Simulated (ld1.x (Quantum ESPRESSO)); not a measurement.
**Before and after: TM potential for Cm (Z = 96)**

curium (Cm), norm-conserving Troullier–Martins (Kleinman–Bylander form), made with ld1.x (Quantum ESPRESSO) 7.5 (LDA (PZ), scalar-relativistic). Core [Rn] 5f7, reference 6d1 7s2 7p0. Waves: 7s (bound): rc 3.45 bohr; 7p (bound, empty): rc 3.75 bohr; 6d (bound): rc 2.30 bohr. Local part: all-electron potential smoothed inside 2.55 bohr (lloc = -2). Core correction: a·sin(br)/r model core, default radius (core density twice the valence density).

Change: wave 6d (bound): rc 2.30 bohr becomes 6d (bound): rc 2.56 bohr.

Cutoffs: the cutoffs (Ry, on a coarse ladder) from which the occupation-weighted sum of valence levels, in a spherical-Bessel basis at the reference potential, stays within 10 and 1 mRy of its value at 400 Ry; they do not see the model core or the augmentation charge, which bear on the density cutoff. Errors are all-electron minus pseudo energies relative to the spin-unpolarised reference configuration. Spin-polarised tests are left out, since the open f shell is frozen unpolarised in the core.

Predict the effect on cutoff, ghosts and configuration errors.

The potential gets softer (10 Ry and 15 Ry → 10 Ry and 12 Ry); both files keep a bound ghost (s); the errors of the 7 common tests hardly move. A larger radius leaves more room for a smooth pseudo-wave, so fewer plane waves are needed.

| quantity | base | changed |
| --- | --- | --- |
| cutoff, loose | 10 Ry | 10 Ry |
| cutoff, tight | 15 Ry | 12 Ry |
| bound ghosts | s | s |
| error for 6d1 7s1 7p0, meV [ΔE 7.39 eV] | -8.7 | -8.7 |
| error for 6d1 7s0 7p0, meV [ΔE 20.53 eV] | -117 | -117 |
| error for 6d1 7s1.5 7p0, meV [ΔE 3.01 eV] | -2.3 | -2.3 |
| error for 6d2 7s0 7p0, meV [ΔE 9.58 eV] | -29 | -30 |
| error for 6d0 7s2 7p0, meV [ΔE 5.42 eV] | +31 | +31 |
| error for 6d1 7s0 7p1, meV [ΔE 12.00 eV] | -3.3 | -3.3 |
| error for 6d2 7s1 7p0, meV [ΔE 2.60 eV] | -17 | -18 |
| s: phases at 4.07 bohr within 0.05 rad from the reference energy up to (Ry; the scan ends near 5) | -0.1 | -0.1 |
| p: phases at 4.07 bohr within 0.05 rad from the reference energy up to (Ry; the scan ends near 5) | 0.1 | 0.1 |
| d: phases at 4.07 bohr within 0.05 rad from the reference energy up to (Ry; the scan ends near 5) | 4.4 | 4.4 |

 A true bound ghost makes a file unfit for plane-wave use even where its test errors are small: the radial tests pick states by their node count and pass the ghost by.

Two timed runs behind this took 3.1 s of wall time each, on one thread (processor not recorded).
